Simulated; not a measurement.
A geometry optimisation was started from the structure below. H7NSi3 (intended: SMILES N1[SiH2][SiH2][SiH2]1), unrefined distance-geometry conformer 4.

```xyz
11

N     -0.0011     0.9725     1.1295
Si     0.6120     1.0204    -0.5662
Si    -0.7052    -0.7092    -0.9891
Si     0.1702    -0.8187     1.0441
H     -1.0071     1.2860     1.1514
H      0.2846     2.2579    -1.2740
H      2.0505     0.7401    -0.6307
H     -2.0948    -0.3351    -1.0095
H     -0.2388    -1.6735    -1.9589
H      1.5691    -1.1981     1.0720
H     -0.6395    -1.5425     2.0315
```
Charge 0, spin multiplicity 1.

Problem. What does the optimisation end at, by PBE/def2-TZVP, restricted?

Solution. After 19 energy evaluations the energy has fallen by 125.0 kJ/mol and the intended bonds are there. The end point (C2v): minimum.

Final geometry:
Bonds (Å): N1–Si2 1.756, N1–Si4 1.756, N1–H5 1.018, Si2–Si3 2.358, Si2–H6 1.502, Si2–H7 1.502, Si3–Si4 2.358, Si3–H8 1.496, Si3–H9 1.496, Si4–H10 1.502, Si4–H11 1.502; angles (°): Si2–N1–Si4 109.4, Si2–N1–H5 125.3, Si4–N1–H5 125.3, N1–Si2–Si3 87.9, N1–Si2–H6 113.5, N1–Si2–H7 113.5, Si3–Si2–H6 117.4, Si3–Si2–H7 117.5, H6–Si2–H7 106.5, Si2–Si3–Si4 74.9, Si2–Si3–H8 117.2, Si2–Si3–H9 117.2, Si4–Si3–H8 117.2, Si4–Si3–H9 117.2, H8–Si3–H9 109.7, N1–Si4–Si3 87.9, N1–Si4–H10 113.5, N1–Si4–H11 113.5, Si3–Si4–H10 117.5, Si3–Si4–H11 117.4, H10–Si4–H11 106.5.

Bonds are judged by distance (1.2 times the sum of covalent radii, 1.32 for bridging hydrogen, 1.5 where pieces are held stiffly; atoms across a flat four-ring of two O, N, S or halogen bridges, and doubly bridged s-block atoms, are not joined).
